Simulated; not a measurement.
## A barrier at the coupled-cluster level

Start structure (CH₅FO₂Si, singlet), relaxed at PBE0-D4/def2-TZVP:

| atom | x (Å) | y (Å) | z (Å) |
| --- | --- | --- | --- |
| Si1 | -0.2036 | 0.0932 | 0.6762 |
| F2 | -1.7924 | -0.8270 | -2.0574 |
| C3 | 1.1621 | 0.1502 | -0.5424 |
| H4 | 0.7708 | -0.1445 | -1.5168 |
| O5 | -1.6548 | -0.2879 | 0.4043 |
| O6 | 0.3415 | 0.5149 | 2.1367 |
| H7 | 1.9659 | -0.5255 | -0.2412 |
| H8 | 1.5780 | 1.1590 | -0.5960 |
| H9 | -1.8690 | -0.6507 | -1.1180 |
| H10 | -0.2988 | 0.5185 | 2.8545 |

The step: CH₄O₂Si ([CH3][Si]([O])[OH]) + HF → CH₄O₂Si ([CH2][Si]([OH])[OH]) + HF; bonds formed: F2–H4, O5–H9; bonds broken: F2–H9, C3–H4. Computed with an electronic-structure code (basis: def2-TZVPP and def2-QZVPP); correlated methods freeze the cores. Extrapolation: Hartree–Fock as exp(−7.88 √X), correlation as X^−2.97. Energies below are by CCSD(T) at an estimated basis limit (MP2 extrapolated from triple and quadruple zeta, plus CCSD(T) − MP2 in triple zeta).

Task: What are the electronic barrier and the energy of the step, from the start structure to the end structure? (To be estimated.)

Result: Computed: Barrier 33.98 kcal/mol; step energy 26.05 kcal/mol (uphill); reverse barrier, their difference, 7.92 kcal/mol. Barrier and step energy count from the start structure, the reverse barrier from the end structure.

The saddle point: One imaginary mode of 916i cm⁻¹.
```csv
pair,start (Å),saddle (Å),end (Å)
F2–H4,2.71,1.19,0.97
O5–H9,1.58,1.02,0.97
F2–H9,0.96,1.54,2.22
C3–H4,1.09,1.39,1.88
```

Zero-point energy (harmonic, PBE0-D4): ZPE is 42.48 kcal/mol at the start and 39.51 kcal/mol at the saddle, so the barrier goes from 33.98 to 31.00 kcal/mol.

T1 diagnostic: at most 0.015.

Labels in which every atom is bracketed show which atoms are joined, not bond orders.

For scale, one of the runs: CCSD(T)/def2-TZVPP, 236 basis functions, launched by `dft run in.yaml --threads 4 --pin off --events-out ev --progress --plain --max-ram 9574MiB`. Hardware: 4 CPU threads of an Arm Neoverse V1, shared host. Wall time 2.8 min; peak host memory 4.6 GiB.
